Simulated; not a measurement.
Spin polarisation of the 6d7 shell in Mt. Start: [Rn] 5f14 6d(up 3.5, down 3.5) 7s2; electrons of 6d are moved from spin down to spin up, other shells keep equal spins. Calculated with a radial shooting solver on a logarithmic mesh with Libxc functionals: non-relativistic Kohn-Sham, TPSS, spin-polarised, spherical densities, point nucleus; meta-GGA in the generalised Kohn-Sham scheme.

| moment (Bohr magnetons) | E - E(0) (eV) | e(6d up) (eV) | e(6d down) (eV) | 7s down minus up (eV) | 6p down minus up (eV) | 6s down minus up (eV) |
|---|---|---|---|---|---|---|
| 0 | 0.000 | -9.350 | -9.350 | 0.000 | 0.000 | 0.000 |
| 0.75 | -0.082 | -9.561 | -9.126 | 0.153 | 0.410 | 0.356 |
| 1.5 | -0.326 | -9.761 | -8.890 | 0.306 | 0.821 | 0.713 |
| 2.25 | -0.735 | -9.951 | -8.642 | 0.460 | 1.232 | 1.071 |
| 3 | -1.309 | -10.130 | -8.379 | 0.615 | 1.646 | 1.430 |

At moment 3 the spin-polarisation energy is -1.309 eV and the 6d exchange splitting 1.752 eV, that is 0.584 eV per Bohr magneton; E = -I m^2/4 would give I = 0.582 eV.

Run times: 5 timed runs behind this needed 0.3 s of wall time each, on one thread (processor not recorded).
